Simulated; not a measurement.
Consider the redistribution: `[CH3][GeH]([CH3])[Cl]` + `[CH3][Zn][O][Si](C)(C)C` → `C[Si](C)(C)[O][Ge]([CH3])([CH3])[Cl]` + `[CH3][ZnH]`.

Gas-phase electronic energies from the program, PBE0-D4/def2-TZVP geometries. CCSD(T)/CBS adds triple-zeta CCSD(T) − MP2 to the extrapolated MP2 energy (def2 sets, frozen cores). DFT in def2-TZVPP. For Ge outer-core shells are correlated without core-valence functions, which leaves a few kJ/mol of doubt a bond. Scalar relativity is left out up to krypton. One conformer a species, not always the lowest.

| level | ΔE (kJ/mol) |
| --- | --- |
| LDA (SPW92) | 9.1 |
| ωB97M-V | 1.7 |
| SCS-MP2/def2-QZVPP | 13.7 |
| MP2/CBS(def2) | 14.3 |

(1) What does CCSD(T)/CBS give? (An estimate is asked.)

Largest T1 diagnostic among the species: 0.014.

Results:

(1) The calculation gave: +12.3 kJ/mol. The listed levels differ from it by -3.2, -10.6, 1.4, 2.0 kJ/mol.

From BLYP to BHLYP (50 % exact exchange), in def2-TZVPP and without D4, ΔE moves by −8.4 kJ/mol. Leaving LDA and LC-ωPBE aside and taking each functional with its dispersion term where it has one, the values, not all of them listed here, spread over 15.1 kJ/mol, from B97M-V to B2PLYP. LDA lies −7.7 kJ/mol from PBE without D4. The D4 term adds −16.5 kJ/mol with B3LYP and −10.2 kJ/mol with PBE0; it sums over pairs of atoms, weighted by their polarisabilities, and B3LYP, whose exchange is more repulsive, gets the larger term.

B3LYP here is the variant with VWN-RPA as its local correlation; programs differ in this.

CCSD(T)/CBS has its own doubt, a few kJ/mol and more with outer-core shells, so smaller differences from it don't rank the levels.

Wall-clock times of runs on species here (6 to 24 atoms): LC-wPBE/def2-TZVPP single point (3 runs), 0.9 to 12 s each on 2 to 6 threads, plus one NVIDIA H100 GPU for 2 of the runs; CCSD(T)/def2-TZVPP single point (2 runs), 88 s to 2.7 min each on 4 to 6 threads, plus one NVIDIA H100 GPU for one of the runs. The processor was Arm Neoverse V2 (where recorded). Some hosts and some GPUs were shared with other jobs. The program was a development build.
